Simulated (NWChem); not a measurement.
C2H4BFO2; SMILES OB1OC[C@H]1F

```xyz
10

O      0.9978     1.8297    -0.0472
B      0.1591     0.7762     0.0680
O     -1.1859     0.7948    -0.2231
C     -1.2851    -0.6509     0.0051
C      0.1811    -0.7787     0.4724
F      0.9652    -1.6448    -0.2860
H      1.9078     1.6035     0.1901
H     -1.4846    -1.1798    -0.9313
H     -2.0626    -0.8673     0.7445
H      0.2857    -1.0528     1.5281
```
Atoms are numbered in this order, from 1.

Program: NWChem. All runs use the structure optimised with B3LYP/6-31G* (spherical d).

What does the run give for LDA (Slater exchange, VWN5)/def2-TZVP? Quantities: highest occupied level (eV); orbital gap (eV); dipole (D).

The highest occupied level (eV) comes out as -6.98 and the orbital gap (eV) comes out as 5.80. The dipole (D) is 1.90.
